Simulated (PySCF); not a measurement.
One of the candidates below gave these computed data.

All candidates are C6H14O.

| technique | computed result |
| --- | --- |
| Rotational structure | rotational constants A, B, C: 4.113, 1.561, 1.532 GHz [GFN2-xTB] |
| Dipole | 1.18 D [PBE0/def2-SVPD] |
| UV, strongest line | among the 6 lowest singlet transitions: S5 at 8.11 eV (153 nm, f = 0.018) [TDDFT PBE0/def2-SVPD] |
| 13C NMR | chemical shifts (computed TMS as zero) by class: 74.5 (1 C), 60.5 (1 C), 29.6 (3 C), 18.6 (1 C) ppm [GIAO PBE0/pcSseg-1] |
| NMR, other nuclei | isotropic shieldings of nuclei other than C and H, by class: 246 (1 O) ppm [GIAO PBE0/pcSseg-1] |
| 1H NMR | chemical shifts (computed TMS as zero) by class: 3.58 (2 H), 1.25 (3 H), 1.24 (9 H) ppm [GIAO PBE0/pcSseg-1] |
| UV, first state | lowest singlet excitation: 6.83 eV (181 nm, f = 0.001) [TDDFT PBE0/def2-SVPD] |

The electronic properties come from PySCF, for the isolated species, density fitting. Levels stand in brackets. Geometry: GFN2-xTB, one conformer, isolated molecule. NMR values are class means; diastereotopic atoms form classes of their own.

Question: Which candidate is it?
A. `COCC(C)(C)C`
B. `CC[C@@H](C)[C@H](C)O`
C. `CCOC(C)(C)C`

Answer: C. It is `CCOC(C)(C)C`. Numbering: `[CH3:1][CH2:2][O:3][C:4]([CH3:5])([CH3:6])[CH3:7]`. Its formula, C6H14O, gives 0 degrees of unsaturation, so no ring and no π bond. 6 carbons fall into 4 classes; from least to most shielded: sp3 carbon bound to oxygen [C4] (74.5 ppm), sp3 carbon bound to oxygen [C2] (60.5 ppm), methyl carbon [C5/C6/C7] (29.6 ppm, 3 C, up to 6.8 ppm apart in this geometry), methyl carbon [C1] (18.6 ppm). Hydrogen classes from least to most shielded: 2 H on an sp3 carbon bound to oxygen, C2 (3.58 ppm), 3 H on a methyl carbon, C1 (1.25 ppm), 9 H on 3 methyl carbons, C5/C6/C7 (1.24 ppm, a mean of values up to 0.8 ppm apart in this geometry). The other shieldings belong to: 246 ppm, ether oxygen [O3]. The optimised geometry has point group Cs and is an asymmetric top.

The others, at the same levels:
- `CC[C@@H](C)[C@H](C)O` fails: it has 6 carbon classes against 4; its computed 13C shifts are 75.6 (1 C), 45.6 (1 C), 24.0 (1 C), 23.5 (1 C), 19.0 (1 C), 15.2 (1 C) ppm, 1H shifts are 3.59 (1 H), 1.30 (1 H), 1.15 (3 H), 1.14 (3 H), 1.06 (3 H), 0.84 (1 H), 0.77 (1 H), -0.16 (1 H) ppm and lowest singlet excitation is 7.04 eV (176 nm, f = 0.013) (against 6.83 eV).
- `COCC(C)(C)C` fails: its computed 13C shifts are 87.2 (1 C), 61.4 (1 C), 34.8 (1 C), 28.2 (3 C) ppm and 1H shifts are 3.56 (3 H), 3.04 (2 H), 0.94 (9 H) ppm.

Each candidate is one conformer, not necessarily the lowest. Dipoles, sizes and rotational constants follow the conformer. The torsions of the flexible species, by atom-mapped SMILES:
- `[CH3:1][CH2:2][O:3][C:4]([CH3:5])([CH3:6])[CH3:7]`: C1–C2–O3–C4 180°, C2–O3–C4–C5 180°
- `[CH3:1][CH2:2][C@@H:3]([CH3:4])[C@H:5]([CH3:6])[OH:7]`: C1–C2–C3–C4 78°, C2–C3–C5–C6 73°, H–O7–C5–C3 66°
- `[CH3:1][O:2][CH2:3][C:4]([CH3:5])([CH3:6])[CH3:7]`: C1–O2–C3–C4 180°, O2–C3–C4–C5 -60°

Wall times with 21 atoms in the input: PBE0/pcSseg-1 NMR shielding (3 runs), 28 to 58 s each; TDDFT PBE0/def2-SVPD (2 runs), 56 s to 1.7 min each. They ran on one thread of Arm Neoverse N1 or Intel Xeon Platinum 8488C (where recorded). The times give a sense of scale, and aren't a controlled comparison. Some hosts were shared with other jobs, which can slow a run.
